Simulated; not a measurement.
`[CH3][GeH2][TeH]` + `CCC#CF` → `[CH3][GeH2][C]#CF` + `CC[TeH]`  (formal exchange of groups at a Ge–Te bond)

Gas-phase electronic energies from the program, PBE0-D4/def2-TZVP geometries. CCSD(T)/CBS adds triple-zeta CCSD(T) − MP2 to the extrapolated MP2 energy (def2 sets, frozen cores). Functionals use def2-TZVPP. B3LYP here is the variant with VWN-RPA as its local correlation; programs differ in this. Elements past krypton have def2 core potentials. For Ge, Te outer-core shells are correlated without core-valence functions, which leaves a few kJ/mol of doubt a bond. Scalar relativity is left out up to krypton.

| level | ΔE (kJ/mol) | difference from CCSD(T)/CBS |
| --- | --- | --- |
| PBE-D4 | 65.9 | 11.5 |
| revPBE-D4 | 61.0 | 6.6 |
| BHLYP-D4 | 67.3 | 12.9 |
| B2PLYP | 58.1 | 3.7 |
| r2SCAN | 62.1 | 7.7 |
| B3LYP | 64.4 | 10.0 |
| CAM-B3LYP | 63.6 | 9.2 |
| LC-ωPBE | 65.0 | 10.6 |
| CCSD/def2-TZVPP | 51.4 | -3.0 |
| CCSD/CBS(def2) | 57.2 | 2.8 |
| CCSD(T)/CBS | 54.4 | 0 |

Largest T1 diagnostic among the species: 0.012.

Leaving LDA and LC-ωPBE aside and taking each functional with its dispersion term where it has one, the values, not all of them listed here, spread over 13.4 kJ/mol, from B97M-V to HSE06-D4. LDA lies +7.0 kJ/mol from PBE without D4. In def2-TZVPP, CCSD(T) changes the Hartree–Fock value by −17.1 kJ/mol (the triples alone add −2.9 kJ/mol) and MP2 changes it by −16.0 kJ/mol.

CCSD(T)/CBS has its own doubt, a few kJ/mol and more with outer-core shells, so smaller differences from it don't rank the levels.

Wall-clock times of runs on species here (9 to 10 atoms): revPBE-D4/def2-TZVPP single point (4 runs), 1.1 to 3.1 s each; PBE0-D4/def2-TZVPP single point (4 runs), 1.6 to 3.8 s each; B97M-V/def2-TZVPP single point (4 runs), 3.4 to 14 s each; CCSD(T)/def2-TZVPP single point (4 runs), 46 s to 3.3 min each. They ran on 2 to 4 threads of Arm Neoverse V1 or Intel Xeon 6975P-C (where recorded). Some hosts were shared, so the times are rough. The program was a development build.
